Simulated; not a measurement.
All-electron atom: Pa9+ in [Hg] 6p2 (the NIST ground configuration).

Method: Dirac Kohn-Sham, LB94 model potential, spin-unpolarised, spherical densities, finite nucleus; open shells fill j = l - 1/2 first; Fermi nuclear charge, rms radius 5.6995 fm; computed with a radial shooting solver on a logarithmic mesh with Libxc functionals.

Energy parts (Ry):
kinetic: 66503.5195
electron-nucleus: -139801.4225
Hartree: 19691.6344
(The LB94 potential has no energy functional, so no total or exchange-correlation energy is given.)

Orbitals (lengths in bohr, moments of r in powers of bohr):
orbital	occ.	eigenvalue (Ry)	<1/r>	small-component weight
1s1/2	2	-8312.809	120.2	1.24e-01
2s1/2	2	-1555.448	30.34	2.92e-02
2p1/2	2	-1502.291	30.37	2.95e-02
2p3/2	4	-1233.923	22.54	2.50e-02
3s1/2	2	-398.8418	11.05	1.00e-02
3p1/2	2	-374.0761	10.98	9.99e-03
3p3/2	4	-312.4839	8.916	8.69e-03
3d3/2	4	-272.1899	8.824	8.59e-03
3d5/2	6	-259.6030	8.402	8.26e-03
4s1/2	2	-107.9630	4.723	3.60e-03
4p1/2	2	-96.76726	4.624	3.51e-03
4p3/2	4	-80.88996	3.910	3.00e-03
4d3/2	4	-62.72370	3.736	2.80e-03
4d5/2	6	-59.78550	3.588	2.68e-03
4f5/2	6	-35.96780	3.327	2.35e-03
4f7/2	8	-35.20318	3.271	2.30e-03
5s1/2	2	-31.05968	2.112	1.17e-03
5p1/2	2	-26.71119	2.005	1.08e-03
5p3/2	4	-22.89028	1.735	9.02e-04
5d3/2	4	-16.43517	1.525	7.25e-04
5d5/2	6	-15.85828	1.471	6.87e-04
6s1/2	2	-11.91124	0.9770	3.54e-04
6p1/2	2	-10.43950	0.9051	3.13e-04
6p3/2	0	-9.51229	0.8133	2.71e-04
5f5/2	0	-8.94254	1.084	3.96e-04
5f7/2	0	-8.85657	1.068	3.87e-04
7s1/2	0	-6.42813	0.5545	1.57e-04

The highest occupied level is 6p1/2 at -142.04 eV. The density falls to 0.001 e/bohr^3 at r = 2.75 bohr.

The calculation behind this took 0.18 s on one thread (processor not recorded).
